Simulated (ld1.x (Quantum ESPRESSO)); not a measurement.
## Pr (Z = 59): PAW pseudisation with BLYP, non-relativistic reference atom.

Input for ld1.x (Quantum ESPRESSO) 7.5:

```
&input
   title='Pr', zed=59., rel=0, dft='BLYP', iswitch=3,
   config='[Xe] 4f3 5d0 6s0.5 6p0',
   nld=4, rlderiv=3.95, eminld=-5.0, emaxld=5.0, deld=0.02
 /
 &inputp
   pseudotype=3, lpaw=.true., tm=.true., lloc=-1, rcloc=1.55,
   nlcc=.true., new_core_ps=.true., rcore=1.60,
   which_augfun='PSQ', rmatch_augfun_nc=.true.,
   file_pseudopw='Pr.UPF', file_wfcaegen='ae.wfc', file_wfcncgen='nc.wfc', file_beta='beta', file_chi='chi', file_wfcusgen='us.wfc'
 /
8
5S  1  0   2.00   0.00  2.10  2.30  0.0
6S  2  0   0.50   0.00  2.10  2.30  0.0
5P  2  1   6.00   0.00  2.85  3.20  0.0
6P  3  1   0.00   0.00  2.85  3.20  0.0
5D  3  2   0.00   0.00  2.95  3.65  0.0
5D  3  2   0.00   2.65  2.95  3.65  0.0
4F  4  3   3.00   0.00  1.35  1.75  0.0
4F  4  3   0.00   0.35  1.35  1.75  0.0
 &test
   configts(1)='4f3 5s2 5p6 5d0 6s0.5 6p0'
 /
```

Command:

```bash
ld1.x < Pr.in > Pr.out
```

Output (shortened: banner, matrices, multipoles, cross overlaps and the repeated all-electron block are left out):

```
Program LD1 v.7.5
     --------------------------- All-electron run ----------------------------

     Pr

     atomic number is 59.00
     dft =BLYP   lsd =0 sic =0 latt =0  beta=0.20 tr2=1.0E-14
     Exchange-correlation= BLYP
                           (   1   3   1   3   0   0   0)
     mesh =1255 r(mesh) =  99.23220 a.u. xmin = -7.00 dx = 0.01250
     1 Ry =  13.60569312 eV

     n l     nl                  e(Ry)          e(Ha)          e(eV)
     1 0     1S 1( 2.00)     -2918.4646     -1459.2323    -39707.7331
     2 0     2S 1( 2.00)      -455.9016      -227.9508     -6202.8575
     2 1     2P 1( 6.00)      -431.7113      -215.8557     -5873.7317
     3 0     3S 1( 2.00)       -98.5887       -49.2944     -1341.3678
     3 1     3P 1( 6.00)       -88.0726       -44.0363     -1198.2888
     4 0     4S 1( 2.00)       -19.8452        -9.9226      -270.0082
     4 1     4P 1( 6.00)       -15.8959        -7.9479      -216.2745
     3 2     3D 1(10.00)       -68.4779       -34.2389      -931.6891
     5 0     5S 1( 2.00)        -3.2291        -1.6145       -43.9336
     5 1     5P 1( 6.00)        -2.1890        -1.0945       -29.7828
     4 2     4D 1(10.00)        -8.9549        -4.4774      -121.8374
     4 3     4F 1( 3.00)        -0.9385        -0.4692       -12.7685
     5 2     5D 1( 0.00)        -0.7850        -0.3925       -10.6798
     6 0     6S 1( 0.50)        -0.7488        -0.3744       -10.1885
     6 1     6P 1( 0.00)        -0.5432        -0.2716        -7.3901

     final scf error:  5.7E-16 reached in  35 iterations

     Etot =  -17847.927555 Ry,   -8923.963778 Ha, -242833.425197 eV

     Ekin =   17842.846619 Ry,    8921.423310 Ha,  242764.295544 eV
     Encl =  -42251.020755 Ry,  -21125.510378 Ha, -574854.422531 eV
     Eh   =    6978.112091 Ry,    3489.056045 Ha,   94942.051686 eV
     Exc  =    -417.865510 Ry,    -208.932755 Ha,   -5685.349896 eV

     normalization and overlap integrals

     s(1S/1S) =  1.000000  <r> =   0.0257  <r2> =    0.0009  r(max) =   0.0169
     s(2S/2S) =  1.000000  <r> =   0.1101  <r2> =    0.0142  r(max) =   0.0939
     s(2P/2P) =  1.000000  <r> =   0.0935  <r2> =    0.0106  r(max) =   0.0732
     s(3S/3S) =  1.000000  <r> =   0.2874  <r2> =    0.0942  r(max) =   0.2651
     s(3P/3P) =  1.000000  <r> =   0.2772  <r2> =    0.0889  r(max) =   0.2491
     s(4S/4S) =  1.000000  <r> =   0.6543  <r2> =    0.4828  r(max) =   0.6050
     s(4P/4P) =  1.000000  <r> =   0.6738  <r2> =    0.5160  r(max) =   0.6203
     s(3D/3D) =  1.000000  <r> =   0.2482  <r2> =    0.0724  r(max) =   0.2014
     s(5S/5S) =  1.000000  <r> =   1.5866  <r2> =    2.8296  r(max) =   1.4155
     s(5P/5P) =  1.000000  <r> =   1.7932  <r2> =    3.6459  r(max) =   1.5643
     s(4D/4D) =  1.000000  <r> =   0.7259  <r2> =    0.6111  r(max) =   0.6360
     s(4F/4F) =  1.000000  <r> =   1.0750  <r2> =    1.5531  r(max) =   0.6770
     s(5D/5D) =  1.000000  <r> =   2.7315  <r2> =    8.7375  r(max) =   2.1651
     s(6S/6S) =  1.000000  <r> =   4.0631  <r2> =   18.4417  r(max) =   3.6600
     s(6P/6P) =  1.000000  <r> =   4.8571  <r2> =   26.4048  r(max) =   4.3600

     ------------------------ End of All-electron run ------------------------

     --------------------- Generating PAW atomic setup --------------------

      Generating local potential from pseudized AE potential:
      Matching radius rcloc =   1.5500

      Local pseudo, rcloc= 1.564 Estimated cut-off energy=     9.90 Ry

      Computing core charge for nlcc:

       r > 1.60 : true rho core
      Core charge pseudized with two Bessel functions
      Integrated core pseudo-charge :   4.79
      Wfc-us  5S rcutus= 2.276  Estimated cut-off energy=    10.33 Ry
      Wfc-us  6S rcutus= 2.276  Estimated cut-off energy=    20.11 Ry
      Wfc-us  5P rcutus= 3.230  Estimated cut-off energy=     8.40 Ry
      Wfc-us  6P rcutus= 3.230  Estimated cut-off energy=    15.87 Ry
      Wfc-us  5D rcutus= 3.660  Estimated cut-off energy=     8.78 Ry
      Wfc-us  5D rcutus= 3.660  Estimated cut-off energy=    11.71 Ry
      Wfc-us  4F rcutus= 1.729  Estimated cut-off energy=    53.21 Ry
      Wfc-us  4F rcutus= 1.729  Estimated cut-off energy=    88.58 Ry

     Required augmentation: PSQ   radius:    3.650000
      Problem with multipole  5  2:  5  2 l3=  4      0.0000107
      Problem with multipole  5  2:  8  3 l3=  5      0.0000103

     Q pseudized with Bessel functions
     Expected ecutrho=     436.5591 due to l1=  2   l2=  3

     Estimated PAW energy = -492.987771 Ryd

     ------------------- End of pseudopotential generation -------------------

     Computing logarithmic derivative in   3.96986
     Message from routine run_pseudo:
     Warning: convergence not achieved
     Computing logarithmic derivative in   3.96986
     Computing the partial wave expansion
     R is outside the sphere for l=    0 j= 0.00
     R is outside the sphere for l=    0 j= 0.00
     R is outside the sphere for l=    1 j= 0.00
     R is outside the sphere for l=    1 j= 0.00
     R is outside the sphere for l=    2 j= 0.00
     R is outside the sphere for l=    2 j= 0.00
     R is outside the sphere for l=    3 j= 0.00
     R is outside the sphere for l=    3 j= 0.00

     ---------------------- Testing the pseudopotential ----------------------

     Pr

     atomic number is 59.00   valence charge is 13.00
     dft = SLA  LYP  B88  BLYP   lsd =0 sic =0 latt =0  beta=0.20 tr2=1.0E-14
     mesh =1255 r(mesh) =  99.23220 xmin = -7.00 dx = 0.01250

     n l     nl             e AE (Ry)        e PS (Ry)    De AE-PS (Ry)
     4 3     4F   1( 3.00)       -0.93847       -0.93847       -0.00000
     1 0     5S   1( 2.00)       -3.22906       -3.22906       -0.00000
     2 1     5P   1( 6.00)       -2.18899       -2.18899       -0.00000
     3 2     5D   1( 0.00)       -0.78495       -0.78495       -0.00000
     2 0     6S   1( 0.50)       -0.74884       -0.74884       -0.00000
     3 1     6P   1( 0.00)       -0.54316       -0.54316       -0.00000

     eps = 1.1E-13  iter =201

     Etot =  -17847.927555 Ry,   -8923.963778 Ha, -242833.425197 eV
     Etotps =  -492.987771 Ry,    -246.493886 Ha,   -6707.440327 eV

     Ekin =     180.704785 Ry,      90.352392 Ha,    2458.613849 eV
     Encl =    -328.970849 Ry,    -164.485425 Ha,   -4475.876422 eV
     Ehrt =      73.143804 Ry,      36.571902 Ha,     995.172151 eV
     Ecxc =    -417.865511 Ry,    -208.932755 Ha,   -5685.349904 eV
     (Ecc =      -6.680615 Ry,      -3.340308 Ha,     -90.894404 eV)

     ---------------------- End of pseudopotential test ----------------------
```

Note: ghost state, extra bound levels that the all-electron valence spectrum of the same l lacks: s at -20.2 eV (p not tested). A true bound ghost makes a file unfit for plane-wave use. Its overlap operator is not positive definite in a basis up to 400 Ry (lowest eigenvalue p -0.48), so the file is unfit for use: the generalised eigenproblem breaks down once the basis is large enough, and its test numbers describe a broken file.

Generation and configuration tests took about 11 s on one core of a shared server CPU.

Transferability test of the new file with ld1.x, input:

```
&input
   title='Pr', zed=59., rel=0, dft='BLYP', iswitch=2,
   config='[Xe] 4f3 5d0 6s0.5 6p0'
 /
 &test
   file_pseudo='Pr.UPF', nconf=8,
   configts(1)='4f3 5s2 5p6 5d0 6s0.5 6p0',
   configts(2)='4f3 5s2 5p6 5d0 6s2 6p0',
   configts(3)='4f3 5s2 5p6 5d0 6s1 6p0',
   configts(4)='4f3 5s2 5p6 5d0 6s0 6p0',
   configts(5)='4f3 5s2 5p6 5d0 6s1 6p1',
   configts(6)='4f2 5s2 5p6 5d0 6s0 6p0',
   configts(7)='4f3 5s1 5p6 5d0 6s2 6p0',
   configts(8)='4f3 5s2 5p6 5d0 6s1.5 6p0'
 /
```

```bash
ld1.x < Pr.test.in > Pr.test.out
```

Pseudopotential blocks of its output, shortened (energy terms left out; the distinct warnings before each block abridged to one line each):

```
     Warning: convergence not achieved
     ---------------------- Testing the pseudopotential ----------------------

     n l     nl             e AE (Ry)        e PS (Ry)    De AE-PS (Ry)
     4 3     4F   1( 3.00)       -0.93847       -0.93847       -0.00000
     1 0     5S   1( 2.00)       -3.22906       -3.22906       -0.00000
     2 1     5P   1( 6.00)       -2.18899       -2.18899       -0.00000
     3 2     5D   1( 0.00)       -0.78495       -0.78495       -0.00000
     2 0     6S   1( 0.50)       -0.74884       -0.74884       -0.00000
     3 1     6P   1( 0.00)       -0.54316       -0.54316       -0.00000

     eps = 8.5E-13  iter =201

     Etot =  -17847.927552 Ry,   -8923.963776 Ha, -242833.425151 eV
     Etotps =  -492.987771 Ry,    -246.493886 Ha,   -6707.440327 eV

     ---------------------- End of pseudopotential test ----------------------

          Warning: convergence not achieved
     ---------------------- Testing the pseudopotential ----------------------

     n l     nl             e AE (Ry)        e PS (Ry)    De AE-PS (Ry)
     4 3     4F   1( 3.00)       -0.27613       -0.24766       -0.02847  !
     1 0     5S   1( 2.00)       -2.56619       -2.55171       -0.01449  !
     2 1     5P   1( 6.00)       -1.53020       -1.51888       -0.01133  !
     3 2     5D   1( 0.00)       -0.17551       -0.17168       -0.00383
     2 0     6S   1( 2.00)       -0.22914       -0.22880       -0.00034
     3 1     6P   1( 0.00)       -0.08673       -0.08733        0.00060

     eps = 2.2E-13  iter =201

     Etot =  -17848.648907 Ry,   -8924.324454 Ha, -242843.239691 eV
     Etotps =  -493.708368 Ry,    -246.854184 Ha,   -6717.244553 eV
     dEtot_ae =      -0.721355 Ry
     dEtot_ps =      -0.720597 Ry,   Delta E=      -0.000758 Ry

     ---------------------- End of pseudopotential test ----------------------

          ---------------------- Testing the pseudopotential ----------------------

     n l     nl             e AE (Ry)        e PS (Ry)    De AE-PS (Ry)
     4 3     4F   1( 3.00)       -0.69871       -0.68316       -0.01555  !
     1 0     5S   1( 2.00)       -2.98939       -2.98114       -0.00825  !
     2 1     5P   1( 6.00)       -1.95126       -1.94475       -0.00651  !
     3 2     5D   1( 0.00)       -0.56598       -0.56310       -0.00288
     2 0     6S   1( 1.00)       -0.56524       -0.56462       -0.00062
     3 1     6P   1( 0.00)       -0.38040       -0.37984       -0.00056

     eps = 7.8E-15  iter =199

     Etot =  -17848.255735 Ry,   -8924.127868 Ha, -242837.890315 eV
     Etotps =  -493.315756 Ry,    -246.657878 Ha,   -6711.902794 eV
     dEtot_ae =      -0.328184 Ry
     dEtot_ps =      -0.327985 Ry,   Delta E=      -0.000198 Ry

     ---------------------- End of pseudopotential test ----------------------

          Warning: convergence not achieved
     ---------------------- Testing the pseudopotential ----------------------

     n l     nl             e AE (Ry)        e PS (Ry)    De AE-PS (Ry)
     4 3     4F   1( 3.00)       -1.19512       -1.21942        0.02430  !
     1 0     5S   1( 2.00)       -3.48521       -3.49879        0.01358  !
     2 1     5P   1( 6.00)       -2.44249       -2.45322        0.01073  !
     3 2     5D   1( 0.00)       -1.01681       -1.02277        0.00596  !
     2 0     6S   1( 0.00)       -0.93597       -0.93789        0.00192
     3 1     6P   1( 0.00)       -0.70417       -0.70761        0.00344

     eps = 1.1E-12  iter =201

     Etot =  -17847.505927 Ry,   -8923.752963 Ha, -242827.688650 eV
     Etotps =  -492.565727 Ry,    -246.282863 Ha,   -6701.698118 eV
     dEtot_ae =       0.421625 Ry
     dEtot_ps =       0.422045 Ry,   Delta E=      -0.000420 Ry

     ---------------------- End of pseudopotential test ----------------------

          ---------------------- Testing the pseudopotential ----------------------

     n l     nl             e AE (Ry)        e PS (Ry)    De AE-PS (Ry)
     4 3     4F   1( 3.00)       -0.35270       -0.32123       -0.03147  !
     1 0     5S   1( 2.00)       -2.64343       -2.63061       -0.01282  !
     2 1     5P   1( 6.00)       -1.60624       -1.59669       -0.00955  !
     3 2     5D   1( 0.00)       -0.23673       -0.23402       -0.00271
     2 0     6S   1( 1.00)       -0.27102       -0.27133        0.00031
     3 1     6P   1( 1.00)       -0.11885       -0.11939        0.00054

     eps = 2.9E-15  iter = 69

     Etot =  -17848.501591 Ry,   -8924.250796 Ha, -242841.235357 eV
     Etotps =  -493.561631 Ry,    -246.780815 Ha,   -6715.248083 eV
     dEtot_ae =      -0.574040 Ry
     dEtot_ps =      -0.573859 Ry,   Delta E=      -0.000180 Ry

     ---------------------- End of pseudopotential test ----------------------
```

The test run then stopped with an error in new_paw_hamiltonian: “negative rho”.
